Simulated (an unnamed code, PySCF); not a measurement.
Ga2(mu-F)2(Cl)4 (Cl4F2Ga2), SMILES [F][Ga]([Cl])[Cl].[F][Ga]([Cl])[Cl] (of the two monomers; the molecule is their bridged dimer), neutral, multiplicity 1. Atoms are numbered in the order given.

```xyz
8

Ga     0.0000     0.0000     1.4851
Ga     0.0000     0.0000    -1.4851
F      1.2251     0.0000     0.0000
Cl     0.0000    -1.9047     2.4212
Cl     0.0000     1.9047     2.4212
F     -1.2251     0.0000     0.0000
Cl     0.0000    -1.9047    -2.4212
Cl     0.0000     1.9047    -2.4212
```
Charge 0, spin multiplicity 1.

The structure is a stationary point at TPSSh-D3(BJ)/def2-SVP. The isomer is the one that the SMILES or the coordinates give; other isomers of the formula were not compared.

Vertical ionisation energy (IE) and electron affinity (EA) in eV. Rows of orbital energies are one-electron estimates. Where ΔSCF, EOM or ADC give a negative EA the extra electron is unbound and the value depends on the basis.

```json
[
 {"level": "−ε(HOMO), −ε(LUMO), PBE0/def2-SVP (PySCF)", "IE": "9.57", "EA": "2.08"},
 {"level": "ΔSCF, PBE0/def2-SVPD (unnamed code), final states of multiplicity 2 and 2", "IE": "11.43", "EA": "0.96"}
]
```

### Question
What vertical singlet–triplet gap does ΔSCF give with PBE0/def2-SVPD (unnamed code)? (Estimate from the structure and the level; the computed values follow.)

### Answer
6.04 eV (triplet above singlet where positive).
